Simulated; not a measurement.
Task: All-electron atom: the einsteinium ion Es+ in [Rn] 5f11 7s1 (the NIST ground configuration). Calculated with a radial shooting solver on a logarithmic mesh with Libxc functionals: scalar-relativistic Kohn-Sham, HCTH/407, spin-polarised, spherical densities, finite nucleus; open shells are filled with parallel spins first (spin-orbit coupling, left out, can overturn this in heavy ions); Fermi nuclear charge, rms radius 5.85 fm (estimated from 0.836 A^(1/3) + 0.57 fm). Some entries of the table are withheld. Estimate them.

orbital  occ.  eigenvalue (eV)  <r^2> (bohr^2)
1s up       1        -138956.6       0.0002115
1s down     1        -138956.6       0.0002115
2s up       1        -26764.90        0.003126
2s down     1        -26764.86        0.003126
2p up       3        -21627.98        0.002916
2p down     3        -21627.95        0.002916
3s up       1        -6921.959         0.02005
3s down     1        -6921.510         0.02005
3p up       3        -5519.255         0.02218
3p down     3        -5518.779         0.02217
3d up       5        -4435.642         0.01858
3d down     5        -4435.258         0.01858
4s up       1        -1842.104         0.09101
4s down     1        -1841.799         0.09101
4p up       3        -1384.812          0.1084
4p down     3        -1384.544          0.1084
4d up       5        -971.9113          0.1172
4d down     5        -971.6115          0.1172
4f up       7        -551.3328          0.1113
4f down     7        -550.8837          0.1112
5s up       1        -427.1247          0.3730
5s down     1        -425.7374          0.3722
5p up       3        -280.9065          0.4808
5p down     3        -279.1431          0.4795
5d up       5        -140.2904          0.6504
5d down     5        -138.2141          0.6489
6s up       1         -66.0644           1.808
6s down     1         -64.1552           1.827
6p up       3         -32.2268             (1)
6p down     3         -30.8558             (2)
5f up       7         -12.8664           1.582
5f down     4         -10.8516           1.722
7s up       1          -9.6722           13.64

Result: 
(1) 6p up <r^2> (bohr^2): 2.947
(2) 6p down <r^2> (bohr^2): 3.027

The calculation behind this took 0.72 s of wall time on one thread (processor not recorded).
